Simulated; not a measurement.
Program: an electronic-structure code. Geometries: PBE0-D4/def2-TZVP. ΔE: electronic, gas phase. CCSD(T)/CBS is the MP2 limit (def2-TZVPP, def2-QZVPP) plus CCSD(T) − MP2 in def2-TZVPP, frozen cores. Functionals use def2-TZVPP. One conformer a species, not always the lowest.

Consider the cleavage of the Si–Si bond: `O[Si]([SiH3])(S)Cl` + `CO[Si](O)(O)O` → `CO[Si](O)(O)O[SiH3]` + `O[SiH](S)Cl`.

```tsv
species	ωB97X-V energy (Eh)
`O[Si]([SiH3])(S)Cl`	-1515.58149
`CO[Si](O)(O)O`	-632.31751
`CO[Si](O)(O)O[SiH3]`	-923.01851
`O[SiH](S)Cl`	-1224.92241
```

Q: Work out ΔE.

A: ΔE = (-923.01851) + (-1224.92241) − (-1515.58149) − (-632.31751) = -0.04192 Eh = -110.1 kJ/mol. CCSD(T)/CBS gives -112.0 kJ/mol.

Largest T1 diagnostic among the species: 0.012.

In def2-TZVPP, CCSD(T) changes the Hartree–Fock value by +30.1 kJ/mol (the triples alone add +4.6 kJ/mol) and MP2 changes it by +25.3 kJ/mol. From PBE to PBE0 (25 % exact exchange), in def2-TZVPP and without D4, ΔE moves by −10.4 kJ/mol.

Wall times of runs on species here: CCSD(T)/def2-TZVPP single point (4 runs), 11 s to 6 min each. They ran on 2 to 4 threads of various AMD EPYC and Arm Neoverse processors, plus one NVIDIA H100 GPU for one of the runs. Shared hosts and GPUs; development build.
